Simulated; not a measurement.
Cf II, configuration [Rn] 5f10 6d1 (not the ground configuration).

Calculated with a radial shooting solver on a logarithmic mesh with Libxc functionals: non-relativistic Kohn-Sham, SCAN, spin-polarised, spherical densities, point nucleus; open shells are filled with parallel spins first (spin-orbit coupling, left out, can overturn this in heavy ions); meta-GGA in the generalised Kohn-Sham scheme; relativity is left out, which matters for an element this heavy.

Energy parts (hartree):
total: -29823.5770
kinetic: 29817.9444
electron-nucleus: -70756.9813
Hartree: 11600.5242
exchange-correlation: -485.0643

Orbitals (lengths in bohr, moments of r in powers of bohr; r(max) is where P^2 peaks):
| orbital | occ. | eigenvalue (hartree) | r(max) | <1/r> |
|---|---|---|---|---|
| 1s up | 1 | -4213.412 | 0.01024 | 97.44 |
| 1s down | 1 | -4213.412 | 0.01024 | 97.44 |
| 2s up | 1 | -741.1297 | 0.05527 | 23.19 |
| 2s down | 1 | -741.1256 | 0.05527 | 23.19 |
| 2p up | 3 | -718.4446 | 0.04279 | 23.22 |
| 2p down | 3 | -718.4421 | 0.04279 | 23.22 |
| 3s up | 1 | -191.1398 | 0.1487 | 9.190 |
| 3s down | 1 | -191.1223 | 0.1487 | 9.190 |
| 3p up | 3 | -179.7996 | 0.1392 | 9.145 |
| 3p down | 3 | -179.7817 | 0.1392 | 9.145 |
| 3d up | 5 | -158.6534 | 0.1084 | 9.097 |
| 3d down | 5 | -158.6355 | 0.1084 | 9.097 |
| 4s up | 1 | -50.07298 | 0.3215 | 4.222 |
| 4s down | 1 | -50.06452 | 0.3215 | 4.222 |
| 4p up | 3 | -44.68769 | 0.3178 | 4.142 |
| 4p down | 3 | -44.67722 | 0.3178 | 4.142 |
| 4d up | 5 | -34.66629 | 0.3048 | 3.997 |
| 4d down | 5 | -34.65134 | 0.3048 | 3.997 |
| 4f up | 7 | -20.79260 | 0.2556 | 3.782 |
| 4f down | 7 | -20.76803 | 0.2556 | 3.782 |
| 5s up | 1 | -11.07573 | 0.6522 | 1.987 |
| 5s down | 1 | -10.96839 | 0.6511 | 1.991 |
| 5p up | 3 | -8.90118 | 0.6688 | 1.899 |
| 5p down | 3 | -8.79050 | 0.6676 | 1.901 |
| 5d up | 5 | -5.06638 | 0.7084 | 1.703 |
| 5d down | 5 | -4.95108 | 0.7070 | 1.704 |
| 5f up | 7 | -0.62373 | 0.8316 | 1.227 |
| 5f down | 3 | -0.51068 | 0.8317 | 1.217 |
| 6s up | 1 | -1.55533 | 1.402 | 0.8206 |
| 6s down | 1 | -1.53028 | 1.412 | 0.8129 |
| 6p up | 3 | -0.98117 | 1.546 | 0.7140 |
| 6p down | 3 | -0.94996 | 1.567 | 0.7124 |
| 6d up | 1 | -0.23928 | 2.219 | 0.4391 |

The highest occupied level is 6d up at -6.511 eV. Summed over all electrons, <r^2> = 67.12 bohr^2, which gives a Langevin (diamagnetic) susceptibility term of -53.2 x 10^-6 cm^3/mol. The density falls to 0.001 e/bohr^3 at r = 4.08 bohr. The spin density at the nucleus is -1.504 e/bohr^3 (1s -0.007, 2s -0.446, 3s -0.768, 4s 0.242, 5s -2.596, 6s 2.071).

Empty levels of this run are not shown, since the potential may be unsettled where no density lies.

Cost: the run behind this needed 0.28 s on one thread (processor not recorded).
